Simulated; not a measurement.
Results at the PBE0-D4/def2-TZVP geometry: HOMO energy (B3LYP/def2-TZVPP) -6.55 eV; LUMO energy (ωB97M-V/def2-TZVPP) -0.05 eV; LUMO energy (PBE/def2-TZVPP) -2.42 eV.

Each molecule was computed in one conformer, which needn't be the lowest.

Task: Which molecule gave them?
A. `[AlH2][CH](S)[GeH3]`
B. `N=CC(F)([SiH3])S`
C. `C=C(F)B[SiH3]`
D. `ClC[SiH2][SbH2]`

Result: A. The others give `ClC[SiH2][SbH2]`: -7.09, 1.19, -1.15; `C=C(F)B[SiH3]`: -8.05, -0.77, -3.67; `N=CC(F)([SiH3])S`: -7.58, 1.13, -1.99.

B3LYP here is the variant with VWN-RPA as its local correlation; programs differ in this.

Wall-clock time of a run on species here: PBE0-D4/def2-TZVP vibrational analysis, 52 s. It ran on 4 threads of AMD EPYC 9R45. Shared host; development build.
